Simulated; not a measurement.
## Abstraction of F: CBrCl2F + C4H7 → CBrCl2 + C4H7F

Gas-phase species: CBrCl2F (bromodichlorofluoromethane) `FC(Cl)(Cl)Br`, singlet; C4H7 `[CH]1CCC1`, doublet; CBrCl2 `Cl[C](Cl)Br`, doublet; C4H7F `FC1CCC1`, singlet. A radical takes F: the energy is the difference in strength between two C–F bonds in different surroundings.

Shapes, held fixed at every level: PBE0-D4/def2-TZVP. Programs: an electronic-structure code. The zero-point and thermal change to 298 K, harmonic and unscaled (PBE0-D4/def2-TZVP), is +8.8 kJ/mol.

| level | kind | ΔH(298 K) (kJ/mol) | less CCSD(T)/def2-TZVPP | core time (sum over the molecules) |
| --- | --- | --- | --- | --- |
| SPW92/def2-TZVPP | LDA | -50.7 | +2.5 | 15 s |
| r2SCAN-D4/def2-TZVPP | meta-GGA | -44.3 | +8.9 | 59 s |
| B3LYP-D4/def2-TZVPP | global hybrid | -50.9 | +2.3 | 47 s |
| BHLYP-D4/def2-TZVPP | global hybrid | -53.9 | -0.7 | 40 s |
| r2SCAN0-D4/def2-TZVPP | global hybrid | -48.8 | +4.4 | 67 s |
| wB97M-V/def2-TZVPP | range-separated hybrid | -46.4 | +6.8 | 2.1 min |
| CCSD/def2-TZVPP | coupled cluster or CI | -54.4 | -1.2 | – |
| CCSD(T)/def2-TZVPP | coupled cluster or CI | -53.2 | 0.0 | – |

The highest level, CCSD(T)/def2-TZVPP, gives ΔH(298 K) = -53.2 kJ/mol; the levels span -54.4 to -44.3. The column of differences is taken from that level and isn't an error. No measured value is set beside it here. Open shells run unrestricted. Relativity is left out for Br. Outer-core shells of Br are correlated, in sets that cover them unevenly. Core time is wall time times threads, on shared x86 and Arm servers, and rough.

Time and hardware: 31 of the runs behind this (inputs of 4 to 12 atoms) took 0.4 s to 2.1 min of wall time each (median 4.1 s), on 4 threads of Arm Neoverse V1 (where recorded). Among them: BHLYP-D4/def2-TZVPP single point (4 runs), 0.95 to 4.1 s each; PBE0-D4/def2-TZVP vibrational analysis (4 runs), 30 s to 2.1 min each. The times give a sense of scale, and aren't a controlled comparison. Some hosts were shared with other jobs. The program was a development build.
